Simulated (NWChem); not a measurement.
System: AlH$_{4}$OCl; SMILES of its parts O.[AlH2][Cl]

Here is an NWChem input.

```
start job
memory heap 200 mb stack 900 mb global 1100 mb
geometry units angstroms noautoz
  Al     0.833187    -0.500074    -0.064504
  H      1.613256    -0.595866    -1.439226
  H      1.444782    -0.998639     1.318934
  Cl    -0.573260     1.142876     0.083372
  O     -0.687958    -1.806968    -0.222176
  H     -1.476136    -1.236140    -0.197940
  H     -0.769432    -2.434329     0.509602
end
basis spherical
  * library 6-31g*
end
dft
  xc hfexch
  iterations 150
end
tddft
  nroots 8
  notriplet
end
task tddft energy
```

Structure relaxed at the PBE0/def2-SVP level.

Vertical excitations in the gas phase.

Give the results of this calculation. (Hartree-Fock/6-31G* (spherical d), TDHF.) Quantities: lowest excitation, singlet (eV); oscillator strength of that lowest state; lowest state with f > 0.02, singlet (eV); oscillator strength of that bright state; orbital gap (eV).


| Item | Value |
|---|---|
| lowest excitation, singlet (eV) | 7.94 |
| oscillator strength of that lowest state | 0.009 |
| lowest state with f > 0.02, singlet (eV) | 9.52 |
| oscillator strength of that bright state | 0.073 |
| orbital gap (eV) | 13.63 |
